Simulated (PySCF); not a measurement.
## How the method moves the HOMO and LUMO of `FC[C@@]12C[C@@H]1[C@@H]2F`

Species: C5H6F2.
Cartesian coordinates in Å at the PBE0-D3(BJ)/def2-SVP level; atoms count from 1:
```xyz
13
C5H6F2 angstrom
F      2.033    1.170   -0.863
C      1.524    0.221   -0.009
C      0.153   -0.166   -0.427
C     -1.090   -0.341    0.384
C     -1.060    0.667   -0.716
C     -0.459   -0.174   -1.767
F     -1.115   -1.274   -2.241
H      1.501    0.636    1.015
H      2.205   -0.647   -0.015
H     -1.062    0.052    1.408
H     -1.680   -1.257    0.264
H     -1.198    1.748   -0.671
H      0.094    0.328   -2.569
```

Basis pcSseg-1 throughout (PySCF), one geometry. Isolated species at its PBE0-D3(BJ)/def2-SVP geometry (one conformer only).

**Question.** How do the orbital energies, the gap and the dipole change with the method?

**Answer.** 
```tsv
method	kind	HOMO (eV)	LUMO (eV)	gap (eV)	μ (D)	SCF cycles
BLYP	GGA	-6.46	0.60	7.06	2.04	14
OPBE	GGA	-6.57	0.68	7.25	2.04	14
B97-D	GGA	-6.58	0.65	7.22	2.09	14
PBE	GGA	-6.60	0.53	7.13	2.05	14
B3LYP	global hybrid	-7.64	1.11	8.75	2.18	12
PBE0	global hybrid	-7.86	1.45	9.31	2.21	12
wB97X-D	range-separated hybrid	-9.72	3.30	13.02	2.27	13
```

The HOMO spans 3.26 eV, from BLYP down to wB97X-D, and the gap runs from 7.06 eV (BLYP) to 13.02 eV (wB97X-D). Over the methods BLYP (0 %), OPBE (0 %), B97-D (0 %), PBE (0 %), B3LYP (20 %), PBE0 (25 %), a straight line through the gap against the share of exact exchange rises by 0.83 eV for each 10 % (correlation coefficient 0.996). The dipole ranges from 2.04 D (OPBE) to 2.27 D (wB97X-D). This basis has no diffuse functions.

Wall-clock times with 13 atoms in the input: B3LYP/pcSseg-1 NMR shielding, 11 s; PBE0/pcSseg-1 NMR shielding, 11 s; wB97X-D/pcSseg-1 NMR shielding, 15 s; PBE/pcSseg-1 NMR shielding, 17 s; B97-D/pcSseg-1 NMR shielding, 17 s; BLYP/pcSseg-1 NMR shielding, 17 s; OPBE/pcSseg-1 NMR shielding, 18 s. They ran on one thread of Arm Neoverse V2. The times give a sense of scale, and aren't a controlled comparison. The hosts were shared with other jobs, which can slow a run.
